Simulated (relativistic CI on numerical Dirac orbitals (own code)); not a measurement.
Cf3+ (5f9) in a crystal field

Calculated by Dirac-Coulomb-Breit CI, KLI orbitals optimised for each configuration, model QED, valence Slater integrals scaled by 0.75, one configuration in a parametric crystal field (own radial code).

Field parameters in Wybourne normalisation; cubic f-shell fields have B⁴₄ = √(5/14) B⁴₀ and B⁶₄ = −√(7/2) B⁶₀. The field is a parameter set, without covalency.

S and J are read from ⟨S²⟩ = S(S + 1) and ⟨J²⟩ = J(J + 1) of each level; they are not fictitious spins.

Oh, B40 = 4730, B60 = 430 cm⁻¹, the lowest 10 levels:

```json
{"E (cm⁻¹)": "0.0", "Degeneracy": "2", "Irrep": "Γ6", "S": "2.17", "J": "7.49"}
{"E (cm⁻¹)": "64.2", "Degeneracy": "4", "Irrep": "Γ8", "S": "2.16", "J": "7.49"}
{"E (cm⁻¹)": "557", "Degeneracy": "2", "Irrep": "Γ7", "S": "2.17", "J": "7.49"}
{"E (cm⁻¹)": "847", "Degeneracy": "4", "Irrep": "Γ8", "S": "2.16", "J": "7.47"}
{"E (cm⁻¹)": "1073", "Degeneracy": "4", "Irrep": "Γ8", "S": "2.16", "J": "7.47"}
{"E (cm⁻¹)": "6670", "Degeneracy": "4", "Irrep": "Γ8", "S": "1.84", "J": "4.82"}
{"E (cm⁻¹)": "6819", "Degeneracy": "2", "Irrep": "Γ6", "S": "1.81", "J": "4.73"}
{"E (cm⁻¹)": "7250", "Degeneracy": "2", "Irrep": "Γ6", "S": "1.98", "J": "5.33"}
{"E (cm⁻¹)": "7303", "Degeneracy": "4", "Irrep": "Γ8", "S": "1.98", "J": "5.28"}
{"E (cm⁻¹)": "7350", "Degeneracy": "2", "Irrep": "Γ7", "S": "2.14", "J": "5.75"}
```

Principal g values of the ground doublet: 6.37, 6.37, 6.37.

D3d, B20 = -3350, B40 = -2640, B43 = -3040, B60 = -750, B63 = -670, B66 = 1290 cm⁻¹, the lowest 16 levels:

```tsv
E (cm⁻¹)	Degeneracy	Irrep	S	J
0.0	2	Γ4	2.18	7.48
77.4	2	Γ5+Γ6	2.17	7.48
204	2	Γ4	2.16	7.48
524	2	Γ4	2.17	7.47
699	2	Γ5+Γ6	2.16	7.47
945	2	Γ4	2.16	7.48
1355	2	Γ4	2.15	7.49
2045	2	Γ5+Γ6	2.15	7.47
6552	2	Γ4	1.83	4.80
6809	2	Γ4	1.88	4.95
6816	2	Γ5+Γ6	1.85	4.86
7083	2	Γ5+Γ6	1.87	4.95
7167	2	Γ4	1.94	5.12
7503	2	Γ4	2.02	5.45
7652	2	Γ4	2.09	5.59
7726	2	Γ5+Γ6	2.08	5.60
```

Principal g values of the ground doublet: 1.23, 9.57, 9.57.

The next free-ion level lies 6556 cm⁻¹ above the lowest; the field splits the ground level into components whose J stays near 15/2 as long as their spread is small against that gap.

Levels of this model without a field, named by their leading LS term (the scale mimics covalency, so terms lie below those of the real free ion): ⁶H°15/2 0, ⁴F°9/2 6556, ⁶F°11/2 6939, ⁶H°13/2 8125, ⁴D°3/2 11831, ⁶F°11/2 11833, ⁶H°9/2 13055, ⁶F°7/2 13592 cm⁻¹.
